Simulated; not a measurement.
The numbers below are computed, except where a source is named.
All-electron atom: the francium ion Fr39+ in [Kr] 4d10 4f2.

Level of theory: Dirac Kohn-Sham, exchange-only PBE, spin-unpolarised, spherical densities, finite nucleus; open shells fill j = l - 1/2 first; Fermi nuclear charge, rms radius 5.6951 fm (a radial shooting solver on a logarithmic mesh with Libxc functionals).

Energy parts (hartree):
part                   energy
total             -23427.3232
kinetic            28055.4561
electron-nucleus  -56919.7441
Hartree             5801.1166
exchange            -364.1519

Orbitals (lengths in bohr, moments of r in powers of bohr):
orbital  occ.  eigenvalue (hartree)  <1/r>
1s1/2       2             -3774.311  111.3
2s1/2       2             -737.9926  27.82
2p1/2       2             -712.9251  27.79
2p3/2       4             -606.0466  21.36
3s1/2       2             -225.8699  10.23
3p1/2       2             -214.5177  10.14
3p3/2       4             -189.9831  8.458
3d3/2       4             -171.6220  8.342
3d5/2       6             -166.5063  7.986
4s1/2       2             -93.60902  4.649
4p1/2       2             -88.56408  4.562
4p3/2       4             -81.31362  3.993
4d3/2       4             -73.24444  3.857
4d5/2       6             -71.78214  3.736
4f5/2       2             -61.87742  3.537
4f7/2       0             -61.45571  3.493
5s1/2       0             -50.30705  2.506
5p1/2       0             -47.98075  2.451
5p3/2       0             -45.18753  2.228

The highest occupied level is 4f5/2 at -1683.8 eV. Summed over all electrons, <r^2> = 3.254 bohr^2, which gives a Langevin (diamagnetic) susceptibility term of -2.58 x 10^-6 cm^3/mol. The density falls to 0.001 e/bohr^3 at r = 1.01 bohr.

Cost: the calculation behind this needed 0.13 s (wall time) on one thread (processor not recorded).
